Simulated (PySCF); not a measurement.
C6H5F2 (doublet state).
Numbering: `[CH2:1]=[C:2]/[CH:3]=[CH:4]\[CH:5]=[C:6]([F:7])[F:8]` (hydrogens: H9, H10 on C1; H11 on C3; H12 on C4; H13 on C5)

Geometry (GFN2-xTB, Å), atoms numbered from 1 in this order:
```xyz
13
C6H5F2 angstrom
C      2.580    0.525   -0.755
C      1.709   -0.288   -0.267
C      0.819   -1.137    0.235
C     -0.549   -0.867    0.432
C     -1.144    0.363    0.119
C     -2.452    0.639    0.298
F     -3.361   -0.202    0.790
F     -3.022    1.807    0.008
H      2.789    0.578   -1.815
H      3.156    1.196   -0.133
H      1.173   -2.121    0.517
H     -1.168   -1.647    0.846
H     -0.535    1.155   -0.292
```

The hyperfine couplings belong to this conformer and change with its torsions.

Level of theory: UKS B3LYP, pcH-1 on C F H, non-relativistic, mean-field spin-orbit, GIAO in PySCF 2.14.0. Isolated species at its GFN2-xTB geometry (one conformer only). The geometry wasn't refined by DFT: couplings that depend on bond lengths, twists or pyramidal angles can differ widely from those at the functional's own minimum. The SCF solution wasn't tested for stability. ⟨S²⟩ is 0.785 where a pure state has 0.75.

Principal values of hyperfine tensors in MHz (contact and dipolar terms together), for some of the nuclei:

```tsv
atom	isotope	A1	A2	A3	alike by the symmetry of this geometry
H9	1H	81.29	81.86	87.69	H10
F8	19F	-46.66	-27.32	259.47	none
F7	19F	-37.99	-17.14	219.87	none
C6	13C	7.83	9.30	121.58	none
C3	13C	-66.01	-32.56	-27.53	none
C5	13C	-62.94	-30.83	-26.67	none
C2	13C	-1.84	8.05	107.73	none
H12	1H	-58.04	-38.69	-16.32	none
```

**Question.** Split each tensor into its isotropic and traceless parts, and turn a_iso into mT with g = 2.0030.

**Answer.** a_iso = (A1 + A2 + A3)/3, Ti = Ai − a_iso; 1 mT corresponds to 28.034 MHz.

```tsv
atom	a_iso (MHz)	a_iso (mT)	T1	T2	T3
H9	83.61	2.983	-2.32	-1.75	4.08
F8	61.83	2.206	-108.49	-89.15	197.64
F7	54.91	1.959	-92.90	-72.05	164.96
C6	46.24	1.649	-38.40	-36.94	75.34
C3	-42.03	-1.499	-23.98	9.47	14.51
C5	-40.15	-1.432	-22.80	9.32	13.48
C2	37.98	1.355	-39.82	-29.93	69.75
H12	-37.68	-1.344	-20.36	-1.01	21.36
```

**Question.** What spin density at the nucleus of C5 lies behind its contact coupling (g_N = 1.40482)?

**Answer.** a_FC = 800.24 MHz bohr³ × g_N × ρ(0)/(2S). With a_FC = -40.15 MHz and 2S = 1, ρ(0) = -0.03571 bohr⁻³.

**Question.** C4 (13C, g_N = 1.40482) isn't in the table. Its spin density at the nucleus is 0.04834 bohr⁻³. What is its contact coupling?

**Answer.** By the same relation, a_FC = 54.3 MHz. Its full tensor has the principal values 7.51, 9.20, 146.31 MHz.

**Question.** Name the largest traceless tensor T of the table and describe it.

**Answer.** F8: -108.5, -89.1, 197.6 MHz, rhombic: the two smaller values differ by 10 % of the largest.

**Question.** In a single crystal, with the field along each principal axis of the tensor of F7 in turn, what first-order splitting does this nucleus give (isotropic g, quadrupole terms neglected)?

**Answer.** 2 lines (I = 1/2), spaced by |A_i|/(g × 13.996): 1.36, 0.61, 7.84 mT along the axes of A1, A2 and A3.

The SMILES draws the unpaired electron on C2; the largest computed Mulliken spin population is on C4 (0.60 against 0.45).

Timing: the PySCF run behind this (13 atoms in its input) took 41 s on one thread of Arm Neoverse V2, with a peak memory of 0.88 GiB. The host was shared, so the time is rough.
